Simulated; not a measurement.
CH5BGeO can be A, `B1[CH2][GeH2][O]1`, or B, `C[B]1[O][GeH2]1`.

Isolated molecules relaxed with PBE0-D4/def2-TZVP; ΔE leaves out vibrations. CCSD(T)/CBS is the MP2 limit (def2-TZVPP, def2-QZVPP) plus CCSD(T) − MP2 in def2-TZVPP, frozen cores. Functionals use def2-TZVPP. For Ge outer-core shells are correlated without core-valence functions, which leaves a few kJ/mol of doubt a bond. Scalar relativity is left out up to krypton.

**Question.** Which isomer does CCSD(T)/CBS put lower? Give the gap. (Estimate.)

**Answer.** Computed: A, by 45.2 kJ/mol.

**Question.** Give E(B) − E(A) in kJ/mol with PBE-D4, CCSD/def2-TZVPP, r2SCAN-D4, CCSD(T)/def2-SVP, B2PLYP, CCSD(T)/def2-TZVPP, HF/def2-TZVPP. (Estimate.)

**Answer.** The calculation gave: PBE-D4 22.9, CCSD/def2-TZVPP 54.5, r2SCAN-D4 31.0, CCSD(T)/def2-SVP 36.9, B2PLYP 38.1, CCSD(T)/def2-TZVPP 48.9, HF/def2-TZVPP 69.9. None reverses the order clearly.

**Question.** Does the order hold for the free energy at 298.15 K (harmonic terms from PBE0-D4)? (Best estimate.)

**Answer.** The program gave: Yes: G(B) − G(A) = +41.8 kJ/mol.

Largest T1 diagnostic: 0.015.

From r2SCAN to r2SCAN0 (25 % exact exchange), in def2-TZVPP and without D4, E(B) − E(A) moves by +12.4 kJ/mol. Leaving LDA and LC-ωPBE aside and taking each functional with its dispersion term where it has one, the values, not all of them listed here, spread over 35.6 kJ/mol, from BLYP-D4 to PBE-QIDH. LDA lies +9.0 kJ/mol from PBE without D4.

Wall-clock times of runs on species here (9 atoms): BLYP-D4/def2-TZVPP single point (2 runs), 2.9 to 3.2 s each; PBE0-D4/def2-TZVPP single point (2 runs), 3.8 to 3.9 s each; MP2/def2-QZVPP single point (2 runs), 27 to 32 s each; PBE0-D4/def2-TZVP vibrational analysis (2 runs), 2.4 to 2.7 min each. They ran on 2 threads of Arm Neoverse V1 or Arm Neoverse V2. The hosts were shared, and the program was a development build.
